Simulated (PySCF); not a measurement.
# Quadrupole couplings in SMILES [O+]#[C-]->[W](<-[C-]#[O+])(<-[C-]#[O+])(<-[C-]#[O+])(<-[C-]#[O+])<-[C-]#[O+], C₆O₆W

Geometry (Å), atoms numbered from 1 in this order:
```xyz
13

W     0.001    0.000    0.000
C    -0.012   -0.004    2.072
O    -0.019   -0.006    3.214
C     0.011    0.004   -2.072
O     0.017    0.007   -3.214
C     2.073    0.008    0.005
O     3.215    0.013    0.007
C    -2.071   -0.009   -0.007
O    -3.213   -0.014   -0.011
C    -0.011    2.072    0.002
O    -0.017    3.214    0.004
C     0.011   -2.072   -0.001
O     0.017   -3.214   -0.001
```

Calculated values (PySCF integrals, density fitting): field gradients with picture change, PBE/pcJ-1 (dyall-v2z on W), 2c X2C, spin–orbit coupling included (SNSO), no solvent, Gaussian nuclear model, structure from PBE0-D3(BJ)/def2-SVP.

Quadrupole moments (barn): 17O -0.02558.

Give Vzz, the asymmetry η and eQq/h.

Answers


```tsv
nucleus	atoms	Vzz (au)	η	eQq/h (MHz)
17O	O3/O5/O7/O9/O11/O13	-0.247	0.00	1.48
```

The PBE/pcJ-1 W:dyall-v2z NMR shielding run behind this (13 atoms in its input) needed 1.9 min of wall time on 2 threads of AMD EPYC 9R45, with a peak memory of 3.6 GiB. The host was shared with other jobs.
